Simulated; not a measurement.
Family: Si29H36 with surface Si-H replaced by Si-OH. Isolated molecules, 0 K electronic values unless said otherwise. Each species was relaxed from one start; no search for lower structures was made at this level. All members: neutral, multiplicity 1. Level: PBE0-D3(BJ)/def2-SVP // PBE-D3(BJ)/def2-SVP.

```
species                                                        k (number of OH groups)  HOMO–LUMO gap (eV)
-------------------------------------------------------------  -----------------------  ------------------
Si29H36 nanodot                                                                      0                5.35
Si29H35(OH)1 nanodot, groups spread as far apart as possible                         1                5.18
Si29H34(OH)2 nanodot, groups spread as far apart as possible                         2                5.11
Si29H32(OH)4 nanodot, groups spread as far apart as possible                         4                5.09
Si29H30(OH)6 nanodot, groups spread as far apart as possible                         6                4.73
Si29H27(OH)9 nanodot, groups spread as far apart as possible                         9            withheld
Si29H24(OH)12 nanodot, groups spread as far apart as possible                       12                4.00
```

Question: Fit HOMO–LUMO gap = a + b·x to the 6 complete rows by least squares, with x = k, the number of OH groups. Give a, b and the rms residual, and predict the withheld value.

Answer: Means of the 6 rows: x̄ = 4.1667, ȳ = 4.91 eV. Σ(x − x̄)² = 96.833 and Σ(x − x̄)(y − ȳ) = -10.61, so b = -0.110 and a = ȳ − b·x̄ = 5.368 eV. The rms residual is 0.078 eV. At x = 9 the line gives 4.38 eV. The run for Si29H27(OH)9 nanodot, groups spread as far apart as possible gave 4.35 eV, so the line is off by 0.03 eV, within twice the rms residual.

Codes: unnamed code.
